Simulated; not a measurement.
Coupled-cluster diagnostics for GaCl2(tBu) (C4H9Cl2Ga).

Geometry of the singlet (PBE0-D4/def2-SVP):

| atom | x (Å) | y (Å) | z (Å) |
| --- | --- | --- | --- |
| Ga1 | -1.0360 | 1.1068 | -1.1467 |
| Cl2 | -0.2611 | 2.1248 | -2.8778 |
| Cl3 | -3.1265 | 1.4631 | -0.7722 |
| C4 | 0.0550 | -0.0491 | 0.0352 |
| C5 | 0.1227 | 0.6333 | 1.4030 |
| C6 | 1.4508 | -0.2110 | -0.5598 |
| C7 | -0.6501 | -1.4006 | 0.1533 |
| H8 | 0.6966 | 0.0016 | 2.1062 |
| H9 | 0.6301 | 1.6106 | 1.3580 |
| H10 | -0.8761 | 0.7871 | 1.8416 |
| H11 | 1.9682 | 0.7539 | -0.6764 |
| H12 | 1.4275 | -0.6942 | -1.5489 |
| H13 | 2.0703 | -0.8428 | 0.1029 |
| H14 | -0.7076 | -1.9268 | -0.8132 |
| H15 | -1.6739 | -1.3024 | 0.5475 |
| H16 | -0.0898 | -2.0545 | 0.8471 |

Correlated methods freeze 23 core orbitals; core or outer-core shells of Ga are correlated, in sets that lack core-valence functions.

**Question.** Estimate the CCSD(T) correlation energy, the shares of MP2 and (T), T1 and the reference's ⟨S²⟩ for: charge 0, singlet, own geometry in def2-SVP; and the rough time on 4 threads of Intel Xeon on a shared host.

**Answer.** 
```csv
state,basis,correlation (eV),MP2 share (%),(T) share (%),T1,⟨S²⟩ (pure),wall time
"charge 0, singlet, own geometry",def2-SVP,-31.378,91.4,2.9,0.010,0.00 (0.00),96 s
```
Customary marks for T1 are 0.02 (closed shells), 0.045 (open shells) and about 0.05 (3d metals). T1 stays under 0.02 throughout.
